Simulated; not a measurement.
A set of 12 reactions (substitution), with CCSD(T)/CBS values in kJ/mol:

```
                                                                   reaction     ΔE
            `F[SiH2]OC[SiH3]` + `N[SiH2]F` → `F[SiH2]NC[SiH3]` + `O[SiH2]F`  -14.8
      `C[CH2][Al]([CH3])[OH]` + `N=C[SeH]` → `CC[Se]C=N` + `[CH3][AlH][OH]`   14.2
                `C[CH](C)[Zn][F]` + `OB(S)Cl` → `CC(C)OB(S)Cl` + `[F][ZnH]`   27.2
               `C[O][MgH]` + `C=C([SiH3])S` → `C=C([SiH3])SC` + `[OH][MgH]`  -57.1
`C[CH2][In]([Cl])[Cl]` + `CCCC(=O)O` → `CCCC(=O)OC` + `[CH3][In]([Cl])[Cl]`   31.1
                `O[SiH2]C[SiH2]O` + `[AsH3]` → `O[SiH2]C[AsH2]` + `O[SiH3]`   50.1
                              `CB/C=C/[SiH3]` + NH₃ → `N/C=C/[SiH3]` + `BC`   57.2
              `CN1CCCC1=O` + `N[Si](O)(O)O` → `CO[Si](N)(O)O` + `O=C1CCCN1`   47.8
                             `BC(O)[SiH3]` + H₂Te → `OC([SiH3])[TeH]` + BH₃   43.0
               `C[O][MgH]` + `N[Si](N)(F)F` → `CN[Si](N)(F)F` + `[OH][MgH]`  -18.6
                                      `CO/C=C/O` + HCl → `O/C=C\Cl` + CH₃OH  -24.7
                                            `CNCO` + CH₃NH₂ → `CNCNC` + H₂O  -18.4
```

Program: an electronic-structure code. Geometries: PBE0-D4/def2-TZVP. ΔE: electronic, gas phase. CBS: MP2 limit from def2 TZ/QZ plus the TZ coupled-cluster correction, frozen cores. This one scheme is used for every species. Double bonds are as drawn, so ΔE can hold a change between cis and trans. Functionals use def2-TZVPP. B3LYP here is the variant with VWN-RPA as its local correlation; programs differ in this. Elements past krypton have def2 core potentials. For As, In, Mg, Se, Te outer-core shells are correlated without core-valence functions, which leaves a few kJ/mol of doubt a bond. Scalar relativity is left out up to krypton. One conformer a species, not always the lowest.

Q: Give the mean, mean absolute and largest difference (level minus CCSD(T)/CBS, kJ/mol) for: PBE-D4, PBE0-D4, B3LYP-D4, ωB97X-V, ωB97M-V, r2SCAN, PBE0, B3LYP, HF/def2-TZVPP, SCS-MP2/def2-TZVPP, CCSD/def2-TZVPP, HF/CBS(def2), MP2/CBS(def2), CCSD/CBS(def2). (An estimate is asked.)

A: the program gave:
| level | mean | mean absolute | largest |
| --- | --- | --- | --- |
| PBE-D4 | 1.7 | 4.6 | 18.7 |
| PBE0-D4 | 1.3 | 4.4 | 17.2 |
| B3LYP-D4 | 0.7 | 5.4 | -10.8 |
| ωB97X-V | 0.4 | 6.3 | -13.8 |
| ωB97M-V | 1.4 | 5.4 | 15.1 |
| r2SCAN | 2.1 | 5.9 | 19.0 |
| PBE0 | 2.5 | 6.3 | 20.7 |
| B3LYP | 2.9 | 8.3 | 15.4 |
| HF/def2-TZVPP | 0.3 | 12.0 | 21.5 |
| SCS-MP2/def2-TZVPP | -0.9 | 2.9 | -6.3 |
| CCSD/def2-TZVPP | 1.4 | 4.0 | 8.2 |
| HF/CBS(def2) | 0.3 | 12.2 | 22.0 |
| MP2/CBS(def2) | -1.7 | 5.2 | 9.2 |
| CCSD/CBS(def2) | 0.5 | 1.4 | 2.8 |

The largest T1 diagnostic in the set is 0.018, for `[F][ZnH]` (customary mark 0.02).

CCSD(T)/CBS is a level of theory with its own doubt, and the functionals carry their triple-zeta basis error, so these figures describe this set and don't rank the functionals.

Wall-clock times of runs on species here (2 to 17 atoms): PBE-D4/def2-TZVPP single point (46 runs), 0.25 to 11 s each on 2 to 8 threads, plus one NVIDIA H100 GPU for 6 of the runs; B3LYP-D4/def2-TZVPP single point (46 runs), 0.25 to 21 s each on 2 to 8 threads, plus one NVIDIA H100 GPU for 6 of the runs; B97M-V/def2-TZVPP single point (31 runs), 0.55 to 36 s each on 2 to 8 threads, plus one NVIDIA H100 GPU for one of the runs; wB97M-V/def2-TZVPP single point (46 runs), 0.55 to 33 s each on 2 to 8 threads, plus one NVIDIA H100 GPU for 6 of the runs; PBE0-D4/def2-TZVP relaxation (46 runs), 0.65 s to 2.1 min each on 2 to 8 threads, plus one NVIDIA H100 GPU for 7 of the runs; PBE0-D4/def2-TZVP vibrational analysis (31 runs), 0.8 s to 6.4 min each on 2 to 8 threads, plus one NVIDIA H100 GPU for 2 of the runs. They ran on various AMD EPYC, Arm Neoverse and Intel Xeon processors (where recorded). Some hosts and some GPUs were shared, and the program was a development build.
